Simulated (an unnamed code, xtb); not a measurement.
## Two structures of C4H11BGe

Structure a: a singlet given by its coordinates. Structure b: `[GeH3][BH]C1CCC1`, a singlet. Both are isolated molecules in the gas phase, relaxed with PBE-D3(BJ)/def2-SVP; the shapes shown needn't be the lowest conformers.

a (Å):

```xyz
17

C     1.9760    0.0980    0.7288
C     0.7567    0.6694    1.2115
C     0.7939    1.0915    2.5772
C    -0.5488    0.3762    0.5345
B     1.4226   -0.5318    2.2806
Ge   -1.0647    1.9108   -0.6230
H     0.6614   -1.4786    2.3026
H     2.4371   -0.5618    2.9479
H     1.9321   -0.4986   -0.1951
H     2.9348    0.5987    0.9248
H     1.6417    1.6844    2.9488
H    -0.1660    1.2639    3.0874
H    -0.4819   -0.5221   -0.1105
H    -1.3640    0.2214    1.2686
H    -1.2068    3.1896    0.2412
H    -2.4206    1.5843   -1.3012
H     0.0214    2.1338   -1.7061
```

Close contacts (Å): C1–C2 1.43, C1–B5 1.76, C2–C3 1.43, C2–C4 1.50, C2–B5 1.74, C3–B5 1.77, C4–Ge6 1.99, C1–H9 1.10, C1–H10 1.10, C3–H11 1.10, C3–H12 1.10, C4–H13 1.11, C4–H14 1.11, B5–H7 1.22, B5–H8 1.21, Ge6–H15 1.55, Ge6–H16 1.55, Ge6–H17 1.55.

b (Å):

```json
{"atom": "C", "x (Å)": "-0.6259", "y (Å)": "0.3396", "z (Å)": "-1.2339"}
{"atom": "C", "x (Å)": "-0.7562", "y (Å)": "-0.3858", "z (Å)": "-2.6106"}
{"atom": "C", "x (Å)": "-0.2308", "y (Å)": "-1.6809", "z (Å)": "-1.9382"}
{"atom": "C", "x (Å)": "0.2676", "y (Å)": "-0.8436", "z (Å)": "-0.7320"}
{"atom": "B", "x (Å)": "-0.2699", "y (Å)": "1.8356", "z (Å)": "-1.0353"}
{"atom": "Ge", "x (Å)": "-0.6935", "y (Å)": "3.2727", "z (Å)": "-2.4663"}
{"atom": "H", "x (Å)": "-1.1365", "y (Å)": "4.6406", "z (Å)": "-1.8750"}
{"atom": "H", "x (Å)": "0.6094", "y (Å)": "3.5568", "z (Å)": "-3.2770"}
{"atom": "H", "x (Å)": "-1.7642", "y (Å)": "2.8355", "z (Å)": "-3.5068"}
{"atom": "H", "x (Å)": "0.2601", "y (Å)": "2.1891", "z (Å)": "0.0070"}
{"atom": "H", "x (Å)": "-1.6147", "y (Å)": "0.2939", "z (Å)": "-0.6989"}
{"atom": "H", "x (Å)": "-0.0419", "y (Å)": "0.0221", "z (Å)": "-3.3559"}
{"atom": "H", "x (Å)": "-1.7587", "y (Å)": "-0.4196", "z (Å)": "-3.0817"}
{"atom": "H", "x (Å)": "0.5230", "y (Å)": "-2.2745", "z (Å)": "-2.4933"}
{"atom": "H", "x (Å)": "-1.0624", "y (Å)": "-2.3557", "z (Å)": "-1.6492"}
{"atom": "H", "x (Å)": "0.0729", "y (Å)": "-1.2351", "z (Å)": "0.2863"}
{"atom": "H", "x (Å)": "1.3471", "y (Å)": "-0.5990", "z (Å)": "-0.8057"}
```

Problem. Estimate E(b) − E(a) at the level CCSD(T)/def2-SVP + ΔMP2/def2-TZVPP.

Solution. Calculated at CCSD(T)/def2-SVP + ΔMP2/def2-TZVPP: E(b) − E(a) = +8.1 kcal/mol, so structure a lies lower.

Level by level:

```json
{"level": "PBE-D3(BJ)/def2-SVP", "geometry": "PBE-D3(BJ)/def2-SVP", "E(b) − E(a) (kcal/mol)": "+9.0", "departure from the last row (kcal/mol)": "+0.9", "job, with rough time for the two": "optimisation, 46 s"}
{"level": "HF/def2-SVP", "geometry": "PBE-D3(BJ)/def2-SVP", "E(b) − E(a) (kcal/mol)": "−4.3", "departure from the last row (kcal/mol)": "−12.4", "job, with rough time for the two": "part of the CCSD(T) run"}
{"level": "MP2/def2-SVP", "geometry": "PBE-D3(BJ)/def2-SVP", "E(b) − E(a) (kcal/mol)": "+10.3", "departure from the last row (kcal/mol)": "+2.2", "job, with rough time for the two": "part of the CCSD(T) run"}
{"level": "CCSD(T)/def2-SVP", "geometry": "PBE-D3(BJ)/def2-SVP", "E(b) − E(a) (kcal/mol)": "+6.3", "departure from the last row (kcal/mol)": "−1.8", "job, with rough time for the two": "single point"}
{"level": "CCSD(T)/def2-SVP + ΔMP2/def2-TZVPP", "geometry": "PBE-D3(BJ)/def2-SVP", "E(b) − E(a) (kcal/mol)": "+8.1", "departure from the last row (kcal/mol)": "", "job, with rough time for the two": "single point, 44 s"}
```

HF/def2-SVP puts the two in the other order. The largest departure from CCSD(T)/def2-SVP + ΔMP2/def2-TZVPP is that of HF/def2-SVP, 12.4 kcal/mol. Levels run at GFN2-xTB geometries aren't shown. The last row adds to CCSD(T) the change of the MP2 difference between the two basis sets, here +1.8 kcal/mol.

With thermal terms from frequencies at re-optimised GFN2-xTB minima (ideal gas, soft modes damped towards free rotors, one conformer each, 298.15 K, 1 atm): on the last row, ΔE + ΔZPE = +10.2, ΔH = +10.3, ΔG = +9.4 kcal/mol.

The correlated steps freeze 14 core orbitals; the filled d shell of Ge is correlated, in a basis made for valence electrons. Programs: unnamed code, xtb 6.7.1; the last row on 4 threads of Intel(R) Xeon(R) 6975P-C (Granite Rapids) on a shared host.

Wall-clock times with 17 atoms in the input: unnamed code (10 runs), 0.2 to 25 s each. They ran on 4 threads of Intel Xeon 6975P-C (Granite Rapids). The machines were shared with other jobs. The unnamed code was a development build.
